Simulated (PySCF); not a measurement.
**Ionisation energy of Fr⁵⁹⁺ by level of theory**

Fr⁵⁹⁺ [Ar] 3d10 → Fr⁶⁰⁺ [Ar] 3d9 [3d3/2^4 3d5/2^5, M_J = 5/2], as a difference of total energies. Calculation: PySCF 2.14, in an even-tempered Gaussian basis (15 s from 18 bohr⁻², ratio 2.8; 13 p from 24 bohr⁻², ratio 2.8; 8 d from 24 bohr⁻², ratio 2.8; 3 f from 87 bohr⁻², ratio 3); the two-component X2C-1e Hamiltonian. Correlated levels: [Ne] frozen; the 72 highest virtual spinors dropped. "Screened" scales the spin-orbit matrix elements by Boettger's factors to mimic the two-electron term; Breit and QED terms are absent.

```csv
method,ionisation energy (eV)
GHF (spin-free),6428.0
GMP2 (spin-free),6429.3
GHF (screened spin-orbit),6368.1
GMP2 (screened spin-orbit),6369.5
```

Breit and QED terms and the two-electron picture change are absent.

The spin-free rows lack the spin-orbit shift.

For comparison: 6365 ± 7 eV (theoretical estimate listed by NIST; NIST Atomic Spectra Database, ionization energies).
